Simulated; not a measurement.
Input:

Input:
```yaml
crystal:
  periodic: [false, false, false]
  atoms:
    - {symbol: Sb, position_ang: [0.03098809, 0.01569044, 1.14004921]}
    - {symbol: I, position_ang: [0.94811999, -1.83313235, -0.56104386]}
    - {symbol: I, position_ang: [-0.98712322, 1.81306302, -0.55846997]}
basis:
  gaussian:
    orbitals: def2-TZVP
hamiltonian:
  xc: b3lyp
  dispersion: d3bj
total_charge: 1
relax: {f_tol: 0.002, max_steps: 150}
```

### Question
What final total energy does it print?

### Answer
-835.74657 Eh (B3LYP-D3(BJ)/def2-TZVP). The basis has 150 functions. The run takes around 40 core-seconds (rough).
